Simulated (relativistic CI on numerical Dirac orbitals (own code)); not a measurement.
Inner-shell lines of Fm LXX

These numbers are calculated, not measured: Dirac-Coulomb-Breit CI, separate exchange-only KLI orbitals for each configuration, QED by a radiative potential, unscaled Slater integrals (own radial code, finite nucleus).

CI space (outside the closed core 1s2 2s2 3s2 3p6 3d10): 2p⁶4s²4p, 2p⁵4s²4p4d, 2p⁵4s²4p5s, 2p⁵4s²4p5d, 2p⁶4s4p², 2p⁵4s4p²5s. Levels of other configurations are missing.

The table holds the strongest lines. The upper levels have an inner-shell vacancy. Auger decay, open to those above the ionisation limit, is not computed, and radiative decays to configurations outside the model are missing too. Absolute energies can be off by a few tenths of a per cent, so close lines can change order. LS names give the leading component, which can be well under half, for lower levels too. Brackets number the levels in order of energy.

```tsv
E (eV)	Upper	Lower	A (s⁻¹)	gA (s⁻¹)
20764.4	2p⁵4s²4p4d ²P1/2 [24]	2p⁶4s²4p ²P°1/2 [1]	2.40e+15	4.79e+15
20766.1	2p⁵4s²4p4d ²D5/2 [45]	2p⁶4s²4p ²P°3/2 [3]	1.73e+15	1.04e+16
20767.7	2p⁵4s²4p4d ²D3/2 [25]	2p⁶4s²4p ²P°1/2 [1]	2.36e+15	9.42e+15
20778.7	2p⁵4s²4p4d ²D5/2 [49]	2p⁶4s²4p ²P°3/2 [3]	4.46e+14	2.67e+15
20780.5	2p⁵4s²4p4d ²P3/2 [50]	2p⁶4s²4p ²P°3/2 [3]	1.70e+15	6.81e+15
20782.8	2p⁵4s²4p4d ²S1/2 [51]	2p⁶4s²4p ²P°3/2 [3]	1.85e+15	3.69e+15
22531.7	2p⁵4s²4p5d ²P1/2 [74]	2p⁶4s²4p ²P°1/2 [1]	1.09e+15	2.17e+15
22532.9	2p⁵4s²4p5d ²D3/2 [75]	2p⁶4s²4p ²P°1/2 [1]	1.10e+15	4.40e+15
22539.4	2p⁵4s²4p5d ²D5/2 [129]	2p⁶4s²4p ²P°3/2 [3]	5.41e+14	3.25e+15
22540.9	2p⁵4s²4p5d ²P3/2 [131]	2p⁶4s²4p ²P°3/2 [3]	9.39e+14	3.76e+15
22543.7	2p⁵4s²4p5d ²D5/2 [132]	2p⁶4s²4p ²P°3/2 [3]	3.53e+14	2.12e+15
22543.8	2p⁵4s²4p5d ²S1/2 [133]	2p⁶4s²4p ²P°3/2 [3]	1.02e+15	2.04e+15
26452.4	2p⁵4s²4p4d ²D3/2 [156]	2p⁶4s²4p ²P°1/2 [1]	1.71e+15	6.82e+15
26468.8	2p⁵4s²4p4d ⁴D3/2 [167]	2p⁶4s²4p ²P°3/2 [3]	1.38e+15	5.51e+15
26470.2	2p⁵4s²4p4d ²P1/2 [157]	2p⁶4s²4p ²P°1/2 [1]	1.78e+15	3.55e+15
26471.9	2p⁵4s²4p4d ⁴P1/2 [168]	2p⁶4s²4p ²P°3/2 [3]	1.74e+15	3.49e+15
26472.5	2p⁵4s²4p4d ²D5/2 [169]	2p⁶4s²4p ²P°3/2 [3]	1.69e+15	1.01e+16
28281.6	2p⁵4s²4p5d ²D3/2 [185]	2p⁶4s²4p ²P°1/2 [1]	5.08e+14	2.03e+15
28295.5	2p⁵4s²4p5d ²D3/2 [215]	2p⁶4s²4p ²P°3/2 [3]	6.20e+14	2.48e+15
28297.5	2p⁵4s²4p5d ²D5/2 [216]	2p⁶4s²4p ²P°3/2 [3]	8.05e+14	4.83e+15
```

Time and hardware: the calculation behind this took 0.49 s of wall time on one thread (processor not recorded).
